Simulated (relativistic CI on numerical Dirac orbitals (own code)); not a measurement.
Calculated at this level of theory: Dirac-Coulomb-Breit CI, orbitals from a KLI potential per configuration, QED by a radiative potential, unscaled Slater integrals (own radial code, finite nucleus).

Configurations in the expansion (outside the closed core [Kr] 4d10): 4f¹⁴5s²5p⁶5d⁸, 4f¹⁴5s²5p⁶5d⁷5f, 4f¹⁴5s²5p⁵5d⁹, 4f¹⁴5s²5p⁶5d⁷6s, 4f¹⁴5s²5p⁶5d⁷5g, 4f¹⁴5s²5p⁵5d⁸5f, 4f¹⁴5s5p⁶5d⁹, 4f¹⁴5s²5p⁶5d⁷6p, 4f¹⁴5s²5p⁶5d⁶5f6s, 4f¹⁴5s²5p⁵5d⁸5g, 4f¹⁴5s5p⁶5d⁸5f, 4f¹⁴5s²5p⁶5d⁶6s6p, 4f¹⁴5s²5p⁶5d⁷6d, 4f¹⁴5s²5p⁵5d⁸6s, 4f¹⁴5s²5p⁶5d⁷6f, 4f¹⁴5s²5p⁶5d⁷7p, 4f¹⁴5s²5p⁵5d⁸6d, 4f¹³5s²5p⁶5d⁹, 4f¹⁴5p⁶5d⁹5f, 4f¹⁴5s²5p⁶5d⁶6s², 4f¹⁴5s²5p⁶5d⁵5f6s², 4f¹⁴5s²5p⁶5d⁵5g6s², 4f¹⁴5s²5p⁵5d⁶5f6s², 4f¹⁴5p⁶5d¹⁰, 4f¹⁴5p⁵5d¹⁰5f, 4f¹⁴5p⁶5d⁹6s, 4f¹⁴5p⁵5d¹⁰6s, 4f¹⁴5p⁵5d⁹5f6s. Double excitations out of closed p, d and f shells are left out; levels of such configurations are missing from the list, as are those of other unlisted configurations, and high levels can miss mixing partners. These lack a partner that the ground configuration has and come out too high: 4f¹⁴5s²5p⁵5d⁸5g, 4f¹⁴5s²5p⁵5d⁸6d.

At this charge energies of transitions that change n are usually good to better than 1 %, and those within a shell (Δn = 0) to a few per cent. Terms inside the open d or f shell come out 10 to 20 % too wide with unscaled integrals.

Outline of the computed level scheme of Bh XXXII. Lowest level of each configuration: 4f¹⁴5s²5p⁶5d⁸ ³F4 at 0.000 eV; 4f¹⁴5s²5p⁵5d⁹ ¹D°2 at 177.390 eV; 4f¹⁴5s²5p⁶5d⁷5f ³G°4 at 179.479 eV.

Some strong electric-dipole decays among the lowest 45 levels: 4f¹⁴5s²5p⁶5d⁷5f ³H°5 → 4f¹⁴5s²5p⁶5d⁸ ³F4 (2.9e+11 s⁻¹); 4f¹⁴5s²5p⁶5d⁷5f ⁵D°4 → 4f¹⁴5s²5p⁶5d⁸ ³F4 (2.7e+11 s⁻¹); 4f¹⁴5s²5p⁶5d⁷5f ³P°1 → 4f¹⁴5s²5p⁶5d⁸ ¹D2 (2.4e+11 s⁻¹); 4f¹⁴5s²5p⁶5d⁷5f ³D°2 → 4f¹⁴5s²5p⁶5d⁸ ¹D2 (2.3e+11 s⁻¹); 4f¹⁴5s²5p⁶5d⁷5f ³D°3 → 4f¹⁴5s²5p⁶5d⁸ ³F4 (2.0e+11 s⁻¹); 4f¹⁴5s²5p⁶5d⁷5f ³P°1 → 4f¹⁴5s²5p⁶5d⁸ ¹D2 (3.4e+10 s⁻¹); 4f¹⁴5s²5p⁶5d⁷5f ³F°3 → 4f¹⁴5s²5p⁶5d⁸ ³F4 (2.1e+10 s⁻¹); 4f¹⁴5s²5p⁶5d⁷5f ³F°4 → 4f¹⁴5s²5p⁶5d⁸ ³F4 (2.0e+10 s⁻¹).

LS names give the leading component of a level, which can be under half, so a name can repeat, a term be missing and a line seem to break the LS rules.

The run behind this took 10 s on one thread of Arm Neoverse V1. The host was shared with other jobs, which can slow a run.
